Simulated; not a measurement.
The same path of Cl3HSi + H4Si (10 atoms, charge 0, multiplicity 1) was run 3 times with different band settings. Lost on the way: Si1–H2, H6–Si7. Made: Si1–Si7, H2–H6.

Method: RKS B3LYP-D4/def2-SVP.

Relaxed end points:

```xyz
10
Properties=species:S:1:pos:R:3
Si -0.974 -1.525 -0.937
H 0.481 -1.413 -1.137
Cl -1.602 -3.412 -1.455
Cl -1.429 -1.183 1.042
Cl -1.950 -0.138 -2.097
H 1.730 0.206 1.143
Si 1.093 1.533 0.920
H 0.279 1.487 -0.328
H 2.154 2.570 0.772
H 0.218 1.873 2.076
```

```xyz
10
Properties=species:S:1:pos:R:3
Si -1.137 -0.313 -0.669
H 1.878 -2.005 0.917
Cl 0.034 -1.844 -1.435
Cl -2.305 -1.084 0.854
Cl -2.382 0.362 -2.178
H 2.302 -1.920 1.542
Si 0.201 1.434 0.123
H -0.691 2.520 0.615
H 1.046 1.929 -0.999
H 1.054 0.922 1.230
```

Common settings: movable images 7; climbing image yes; start path through a guess of the saddle point; force threshold 0.05 eV/Å; end points relaxed.

| run | spring | optimiser | iteration limit |
| --- | --- | --- | --- |
| 1 | 5.0 eV/Å² | quadratic models (default) | 54 |
| 2 | 0.1 eV/Å² | quadratic models (default) | 55 |
| 3 | 5.0 eV/Å² | lbfgs | 55 |

Question: What does each run give, and how far can it be trusted?

Answer: Run 1: converged after 22 iterations, highest image 3.221 eV above the first end. Neighbouring images differ by up to 3.1 eV, so the band resolves the path poorly. A vibrational analysis at the climbing image gives one clearly imaginary mode, 1437i cm⁻¹, and a faint second one (33i cm⁻¹) that may be numerical noise or a soft torsion: probably a first-order saddle point.
Run 2: converged after 29 iterations, highest image 3.204 eV above the first end. Neighbouring images differ by up to 3.0 eV, so the band resolves the path poorly. The order of the stationary point at the top wasn't checked.
Run 3: not converged after 55 iterations, highest image 3.322 eV above the first end. The band didn't meet its force threshold, so its energies are provisional: the largest band force was still 0.07 eV/Å, and over the last iterations the top stayed at 3.32 eV.
The orbitals stay closed-shell, which can raise the energy where a bond breaks towards radicals; this wasn't checked here.

Time and hardware: 6 timed runs behind this (1 unconverged or failed) lasted 62 s to 21 min of wall time each (median 5.7 min), on 2 threads of Arm Neoverse V1. Among them: B3LYP-D4/def2-SVP relaxation (2 runs, 10 atoms), 62 to 86 s each; B3LYP-D4/def2-SVP vibrational analysis, 2.5 min; B3LYP-D4/def2-SVP path search (2 runs, 10 atoms), 8.8 to 12 min each. Launch command: `dft run input.yaml --threads 2 --pin off --max-ram 3072MiB --backend cpu --events-out ev --progress --plain --runs-dir out`. The times give a sense of scale, and aren't a controlled comparison. The hosts were shared, and the program was a development build.
